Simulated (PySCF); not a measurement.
Job file and geometry (Å, from PBE0-D3(BJ)/def2-SVP) of an NMR shielding run on `CC[Si](C)(C)C`, C5H14Si, GIAO PBE0/pcSseg-1 NMR shielding, non-relativistic, gas phase in PySCF 2.14.0, density-fitted response routines; density fitting, a coarse starting grid and PySCF grid level 2 are the driver's defaults:

```
$ OMP_NUM_THREADS=1 python probes_run.py task.json out

{"job": {"kind": "nmr", "xc": "PBE0", "basis": "pcSseg-1"}, "charge": 0, "multiplicity": 1}
Si    -0.158600    -0.230793    -0.406087
C     -0.115271    -0.228788     1.485491
C      0.618463     0.950435     2.117426
H      0.341053    -1.181100     1.811027
H     -1.159402    -0.265853     1.845354
H      0.605509     0.905821     3.218265
H      1.675576     0.984137     1.808021
H      0.167759     1.913012     1.826895
C      1.601603    -0.263681    -1.079302
H      2.148838     0.655387    -0.816315
H      1.604992    -0.350038    -2.177593
H      2.165366    -1.118858    -0.673108
C     -1.035130     1.318829    -1.026013
H     -1.107237     1.317706    -2.125227
H     -0.496908     2.232306    -0.727435
H     -2.058447     1.383974    -0.623167
C     -1.087761    -1.759803    -0.996089
H     -2.117046    -1.779216    -0.603846
H     -0.583651    -2.681234    -0.663160
H     -1.147287    -1.788113    -2.095794
```

Problem. Write the output of this run.

Solution. 
```
coarse grid: 15736 points
cycle   1  E = -487.9637439925  dE =  7.467e-02  |g| = 5.760e-01  |ddm| = 3.709e+00
cycle   2  E = -487.9441417500  dE =  1.960e-02  |g| = 6.383e-01  |ddm| = 9.940e-01
cycle   3  E = -488.0510870428  dE = -1.069e-01  |g| = 2.328e-02  |ddm| = 5.448e-01
cycle   4  E = -488.0511716232  dE = -8.458e-05  |g| = 1.448e-02  |ddm| = 3.926e-02
cycle   5  E = -488.0512226823  dE = -5.106e-05  |g| = 3.138e-03  |ddm| = 1.605e-02
cycle   6  E = -488.0512251280  dE = -2.446e-06  |g| = 6.181e-04  |ddm| = 3.219e-03
final grid: 143176 points
cycle   7  E = -488.0860601784  dE = -2.784e-05  |g| = 8.866e-03  |ddm| = 2.254e-02
cycle   8  E = -488.0860544217  dE =  5.757e-06  |g| = 1.012e-02  |ddm| = 1.521e-02
cycle   9  E = -488.0860806307  dE = -2.621e-05  |g| = 2.692e-04  |ddm| = 7.965e-03
cycle  10  E = -488.0860806398  dE = -9.020e-09  |g| = 1.417e-04  |ddm| = 3.412e-04
cycle  11  E = -488.0860806448  dE = -5.058e-09  |g| = 3.118e-05  |ddm| = 1.525e-04
cycle  12  E = -488.0860806451  dE = -2.251e-10  |g| = 4.003e-06  |ddm| = 3.105e-05
converged SCF energy = -488.0860806451

GIAO shielding tensors (ppm)
atom      isotropic    diamagn.    paramagn.     s11        s22        s33       span
  0 Si     349.918     882.148    -532.230    345.855    348.549    355.350      9.495
  1 C      173.598     254.981     -81.383    168.893    173.304    178.596      9.704
  2 C      175.222     246.409     -71.187    169.528    170.186    185.951     16.422
  3 H       30.908      32.941      -2.033     26.278     29.892     36.553     10.275
  4 H       30.905      32.924      -2.018     26.269     29.874     36.573     10.303
  5 H       30.033      28.086       1.947     24.724     27.236     38.139     13.415
  6 H       30.462      30.757      -0.295     25.370     29.924     36.093     10.723
  7 H       30.462      30.767      -0.305     25.341     29.965     36.079     10.738
  8 C      187.411     255.543     -68.131    182.175    186.282    193.777     11.601
  9 H       31.102      32.227      -1.125     26.645     29.310     37.351     10.706
 10 H       31.313      31.061       0.253     27.073     28.670     38.197     11.124
 11 H       31.421      31.742      -0.321     27.308     28.527     38.429     11.121
 12 C      187.520     255.504     -67.984    182.296    186.352    193.911     11.615
 13 H       31.325      31.051       0.274     27.083     28.694     38.197     11.115
 14 H       31.091      32.209      -1.118     26.555     29.353     37.365     10.810
 15 H       31.431      31.668      -0.237     27.321     28.490     38.482     11.161
 16 C      185.045     255.096     -70.050    181.580    183.026    190.529      8.949
 17 H       31.307      31.296       0.011     27.017     28.850     38.052     11.035
 18 H       31.306      31.309      -0.003     27.021     28.868     38.028     11.007
 19 H       31.273      30.702       0.571     26.971     28.644     38.204     11.233
```

Size and cost of the density-fitted run: 179 basis functions, 96 s wall time on 1 thread of an Intel Xeon, shared host; peak memory 1.1 GiB.
